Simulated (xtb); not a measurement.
BaCl$_{2}$, charge +1, doublet, at a GFN2-xTB geometry (such geometries of metal compounds can be far from the true shape) (a state made from the parent by changing its charge; the spin is typed, not shown lowest); GFN2-xTB (xtb).

Starting point, a job that works:

The xtb input:
```
$ xtb mol.xyz --gfn 2 --chrg 1 --uhf 1 --json

# file mol.xyz
3

Ba     0.44228430     0.52411127     0.57675849
Cl     0.23375230    -0.64466575    -1.88645350
Cl    -1.69068882    -1.08181843    -0.01345681
```

It converges to -9.15454 Eh.

Edit:
```diff
-$ xtb mol.xyz --gfn 2 --chrg 1 --uhf 1 --json
+$ xtb mol.xyz --gfn 2 --chrg 1 --uhf 1 --iterations 3 --json
```

### Question
What does the program do after this edit?

### Answer
--iterations 3 is too few SCF cycles. The run doesn't converge: `-1- scf: Self consistent charge iterator did not converge`.

Edit:
```diff
-$ xtb mol.xyz --gfn 2 --chrg 1 --uhf 1 --json
+$ xtb mol.xyz --gfn 2 --chrg 1 --uhf 2 --json
```

### Question
Predict the outcome of the edited job.

### Answer
--uhf was given the multiplicity, not the number of unpaired electrons. The program accepts it and gives the same energy as the correct input, -9.15454 Eh, so here the slip does no harm.

Edit:
```diff
-Cl     0.23375230    -0.64466575    -1.88645350
+Cl    0.23375230   -0.64466575
```

### Question
Predict the outcome of the edited job.

### Answer
The z coordinate of atom 2 was lost. The program stops before any SCF cycle: `-1- Error: Could not parse coordinates from xyz file`.

Edit:
```diff
 # file mol.xyz
-3
+4
+Cl    0.23375230   -0.64466575   -1.88645350
```

### Question
Predict the outcome of the edited job.

### Answer
The line of atom 2 was pasted twice. The program stops before any SCF cycle: `-1- Found *very* short distance of  0.000E+00 for Cl2-Cl3`.
